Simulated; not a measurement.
Reactions of C2H6BNO (`NB1CCO1`).

Gas-phase electronic energies from the program, PBE0-D4/def2-TZVP geometries. CBS: MP2 limit from def2 TZ/QZ plus the TZ coupled-cluster correction, frozen cores. This one scheme is used for every species, atoms too. No spin–orbit coupling; open shells (•) take unrestricted orbitals. Spin–orbit coupling would lower the free atoms: a little for B, C, O. For Br, Mg outer-core shells are correlated without core-valence functions, so the limit isn't a true one: a few kJ/mol of doubt a bond, and 10 to 20 or more in all where bonds break to atoms. Scalar relativity is left out up to krypton. One conformer a species, not always the lowest.

Problem. Order these by ΔE at CCSD(T)/CBS, lowest first. (An estimate is asked.)
A. `NB1CCO1` + H₂ → `B1CCO1` + NH₃
B. `NB1CCO1` + `[Cl][Mg][Br]` → `BrB1CCO1` + `[NH2][Mg][Cl]`
C. `NB1CCO1` + HBr → `BrB1CCO1` + NH₃
D. `NB1CCO1` → B• + 2 C• + 6 H• + N• + O•
E. `NB1CCO1` → `CC1OB1N`
F. `NB1CCO1` → `BOC(=C)N`

Solution. C (+19.9 kJ/mol), E (+66.3 kJ/mol), A (+87.6 kJ/mol), B (+168.9 kJ/mol), F (+181.5 kJ/mol), D (+4539.0 kJ/mol).

Largest T1 diagnostic: 0.014, for `BOC(=C)N`.

Wall times of runs on species here (2 to 11 atoms): PBE0-D4/def2-TZVP relaxation (10 runs), 0.15 to 38 s each; PBE0-D4/def2-TZVP vibrational analysis (7 runs), 0.15 to 98 s each. They ran on 2 to 4 threads of various AMD EPYC, Arm Neoverse and Intel Xeon processors (where recorded). Some hosts were shared with other jobs. The program was a development build.
